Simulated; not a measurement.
The numbers below are computed, except where a source is named.
The lanthanum ion La4+, configuration [Kr] 4d10 5s2 5p5. Level of theory: scalar-relativistic Kohn-Sham, PBE, spin-polarised, spherical densities, point nucleus; open shells are filled with parallel spins first (spin-orbit coupling, left out, can overturn this in heavy ions) (a radial shooting solver on a logarithmic mesh with Libxc functionals).

Local quantities along the radius. ELF = 1/(1 + alpha^2) is the electron localisation function; alpha = (tau - tau_W)/tau_unif compares the Pauli kinetic energy density with that of the uniform gas (summed over spins); 4 pi r^2 rho is in e/bohr; -r V(r) is the screened charge that the Kohn-Sham potential of spin up presents (atomic units); r v_xc is r times the local exchange-correlation potential of spin up (hartree bohr). tau is taken from the large components.

r (bohr)	ELF	alpha	4 pi r^2 rho	-r V(r)	r v_xc
0.0008791	0.999	0.02381	2.079	56.79	-0.1039
0.001163	0.999	0.02383	3.349	56.70	-0.1137
0.001527	0.999	0.02441	5.267	56.58	-0.1281
0.00202	0.999	0.02575	8.281	56.43	-0.1489
0.002673	0.999	0.02814	12.79	56.22	-0.1761
0.003508	0.999	0.03197	19.05	55.97	-0.2094
0.004642	0.999	0.03843	27.84	55.62	-0.2509
0.006093	0.998	0.04897	38.69	55.18	-0.2979
0.008062	0.995	0.06821	51.47	54.59	-0.3518
0.01067	0.989	0.1053	63.86	53.84	-0.4077
0.014	0.968	0.1808	72.45	52.91	-0.4584
0.01853	0.887	0.3575	74.70	51.72	-0.5000
0.02451	0.637	0.7541	70.37	50.23	-0.5268
0.03217	0.366	1.317	65.72	48.46	-0.5438
0.04257	0.355	1.348	69.99	46.28	-0.5981
0.05632	0.591	0.8319	85.62	43.74	-0.7384
0.07393	0.745	0.5847	97.75	40.85	-0.8597
0.09782	0.646	0.7400	90.16	37.44	-0.9023
0.1284	0.362	1.326	73.66	33.74	-0.8824
0.1699	0.437	1.134	75.42	29.73	-0.9992
0.2248	0.727	0.6132	84.09	25.65	-1.195
0.295	0.691	0.6689	63.29	21.72	-1.174
0.3904	0.226	1.851	33.24	17.82	-0.9573
0.5165	0.476	1.048	31.88	14.39	-1.133
0.678	0.768	0.5500	33.02	11.36	-1.302
0.8971	0.525	0.9513	19.07	8.762	-1.150
1.187	0.280	1.605	9.455	6.929	-0.9864
1.558	0.666	0.7074	6.694	5.910	-1.084
2.061	0.794	0.5099	3.327	5.156	-0.9404
2.706	0.483	1.035	0.7992	4.657	-0.6259
3.58	0.048	4.454	0.07244	4.453	-0.4508
4.737	0.001	42.79	0.001936	4.166	-0.1662

On this mesh the ELF has minima near r = 0.037, 0.15, 0.45, 1.2 bohr, which separate the shells, and maxima near 0.0010 (1.00), 0.074 (0.75), 0.26 (0.76), 0.68 (0.77), 2.1 (0.79).

Run time: the calculation behind this took 0.34 s on one thread (processor not recorded).
